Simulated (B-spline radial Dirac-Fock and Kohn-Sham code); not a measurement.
# X-ray scattering factor of Rf³⁰⁺

System: Rf³⁰⁺, [Xe] 4f14 5d6 (predicted ground configuration).

The computed values come from an atomic code on a B-spline grid: Dirac-Fock orbitals of the configuration average with a finite nucleus. f₀ is the Fourier transform of the spherical electron density, S the Waller-Hartree incoherent function, and s = sin θ/λ. The electron scattering factor follows from the Mott-Bethe formula f_e = 0.023934 Å⁻¹·(Z − f₀)/s².

```tsv
s (Å⁻¹)	f₀	S	f_e (Å)
0	74.000	0.000	–
0.05	73.844	0.127	288.698
0.1	73.381	0.504	73.283
0.15	72.622	1.112	33.378
0.2	71.585	1.925	19.396
0.25	70.293	2.911	12.908
0.3	68.777	4.031	9.367
0.35	67.068	5.252	7.216
0.4	65.202	6.537	5.804
0.45	63.215	7.860	4.820
0.5	61.143	9.196	4.103
0.6	56.874	11.852	3.133
0.7	52.634	14.435	2.509
0.8	48.599	16.928	2.072
0.9	44.878	19.332	1.747
1	41.517	21.639	1.495
1.1	38.519	23.832	1.295
1.2	35.851	25.893	1.133
1.4	31.320	29.579	0.888
1.6	27.577	32.735	0.714
1.8	24.398	35.508	0.588
2	21.695	38.033	0.492
2.5	16.846	43.669	0.334
3	14.108	48.530	0.239
3.5	12.372	52.552	0.179
4	10.902	55.704	0.139
5	8.231	60.089	0.092
6	6.350	63.066	0.065
```

f₀ starts at the number of electrons, 74, and has fallen to half at s ≈ 1.16 Å⁻¹. The sum of ⟨r²⟩ over the electrons is 8.462 bohr². For an ion f_e diverges as s goes to zero, because of the net charge.
